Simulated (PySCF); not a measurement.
# Correlation energy of Fr⁶⁹⁺ (francium, charge +69)

[Ar], closed-shell 1S. Calculation: PySCF 2.14, in an uncontracted even-tempered set (17 s from 22 bohr⁻², ratio 2.5; 13 p from 29 bohr⁻², ratio 2.5; 4 d from 110 bohr⁻², ratio 2.7; 4 f from 170 bohr⁻², ratio 2.7); scalar relativity by spin-free X2C-1e. Frozen: 1s2; 16 electrons correlated; the 20 highest virtual orbitals of each spin left out.

MP2 pair energies summed by pair of shells (mhartree):

```tsv
pair	energy	share (%)
3p-3p	-232.41	31.0
2p-2p	-197.66	26.4
2p-3p	-136.94	18.3
2s-2p	-61.00	8.1
3s-3p	-40.55	5.4
2p-3s	-25.20	3.4
2s-3p	-24.62	3.3
2s-2s	-12.46	1.7
3s-3s	-11.27	1.5
2s-3s	-7.82	1.0
```

Total MP2 correlation energy: -749.93 mhartree.

At this charge the one-electron X2C treatment keeps the bare 1/r₁₂, with no two-electron picture change or Breit term. The effect here is smaller than on the frozen 1s shell; and a scalar Hamiltonian misses the large spin-orbit splitting of the p shells, which matters for ns² → np² pairs.
